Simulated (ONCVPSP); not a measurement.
**Cm, ONCV: configuration errors across variants**

Cm (Z = 96), optimised norm-conserving Vanderbilt (ONCV), made with ONCVPSP 4.0.1 (BLYP, scalar-relativistic). Core [Xe] 4f14 5d10, reference 5f7 6s2 6p6 6d1.5 7s1.5. Waves: 6s+7s: rc 2.20 bohr, ncon 3, nbas 7, qcut 4.6 1/bohr, 2 projectors; 6p: rc 2.10 bohr, ncon 3, nbas 6, qcut 7.8 1/bohr, 2 projectors, debl 0.8 Ha; 6d: rc 2.90 bohr, ncon 3, nbas 7, qcut 3.5 1/bohr, 2 projectors, debl 2 Ha; 5f: rc 1.05 bohr, ncon 4, nbas 8, qcut 12 1/bohr, 2 projectors, debl 4 Ha. Local part: polynomial inside 0.85 bohr (lpopt 1, dvloc0 3 Ha). Core correction: none.

In the p channel the program set the typed energies aside and used -0.932, 0.250 Ha.

All-electron excitation energies from the reference (eV): (1) 5f7 6s2 6p6 6d1 7s2 -1.286; (2) 5f7 6s2 6p6 6d1 7s1 5.798; (3) 5f7 6s2 6p6 6d1 7s0 18.717; (4) 5f7 6s2 6p6 6d1 7s1 7p1 2.286.

3 further variants failed, have other tests or too few solved ones, and are left out.

A true bound ghost makes a file unfit for plane-wave use even where its test errors are small: the radial tests pick states by their node count and pass the ghost by.

Errors AE − PS in meV (a dash: test not solved or not reliable):

| change | (1) | (2) | (3) | (4) | bound ghosts | GHOST(+) flags above zero |
| --- | --- | --- | --- | --- | --- | --- |
| base | +0.3 | -2.6 | -9.4 | 0.0 | s, p | d |
| p: rc 2.04 | +0.3 | -2.6 | -9.4 | 0.0 | s, p | d |
| p: rc 2.22 | +0.3 | -2.7 | -9.4 | -0.1 | s, p | d |
| p: rc 2.36 | +0.3 | -2.7 | -9.4 | -0.2 | s, p | d |
| p: rc 2.5 | +0.3 | -2.7 | -9.3 | -0.2 | s, p | d |
| p: rc 2.74 | +0.2 | -2.7 | -9.1 | -0.3 | s, p | d |
| p: rc 3.02 | +0.2 | -2.7 | -8.6 | -0.3 | s, p | d |

Problem. Give the same row for: p: rc 2.92.

Solution. +0.2, -2.7, -8.8, -0.3; bound ghosts: s, p; GHOST(+) flags above zero: d.

Time and hardware: 8 timed runs behind this took 11 to 12 s of wall time each (median 12 s), on one thread (processor not recorded).
